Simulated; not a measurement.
Computed with an electronic-structure code on PBE0-D4/def2-TZVP structures; ΔE is electronic, products minus reactants. CCSD(T)/CBS adds triple-zeta CCSD(T) − MP2 to the extrapolated MP2 energy (def2 sets, frozen cores). This one scheme is used for every species. DFT in def2-TZVPP. Elements past krypton have def2 core potentials. For Zr outer-core shells are correlated without core-valence functions, which leaves a few kJ/mol of doubt a bond. One conformer a species, not always the lowest.

`C#[C][Zr]([F])([Cl])[Cl]` + NH₃ → `[NH2][Zr]([F])([Cl])[Cl]` + acetylene  (ligand exchange at a Zr–C bond)

```
                   species  r2SCAN0 energy (Eh)
`C#[C][Zr]([F])([Cl])[Cl]`          -1144.21855
                       NH₃            -56.54138
`[NH2][Zr]([F])([Cl])[Cl]`          -1123.48053
                     `C#C`            -77.29650
```

(1) Work out ΔE.

Largest T1 diagnostic among the species: 0.016.

Results:

(1) ΔE = (-1123.48053) + (-77.29650) − (-1144.21855) − (-56.54138) = -0.01710 Eh = -0.47 eV. CCSD(T)/CBS gives -0.46 eV.

From BLYP to BHLYP (50 % exact exchange), in def2-TZVPP and without D4, ΔE moves by −0.05 eV. Leaving LDA and LC-ωPBE aside and taking each functional with its dispersion term where it has one, the values, not all of them listed here, spread over 0.17 eV, from CAM-B3LYP-D4 to B97M-V. LDA lies −0.09 eV from PBE without D4.

Wall-clock times of runs on species here (4 to 7 atoms): PBE0-D4/def2-TZVPP single point (4 runs), 0.4 to 4.4 s each; CCSD(T)/def2-TZVPP single point (4 runs), 1.1 s to 4.9 min each. They ran on 2 to 4 threads of AMD EPYC 7R13 or Arm Neoverse V1 (where recorded). Some hosts were shared, so the times are rough. The program was a development build.
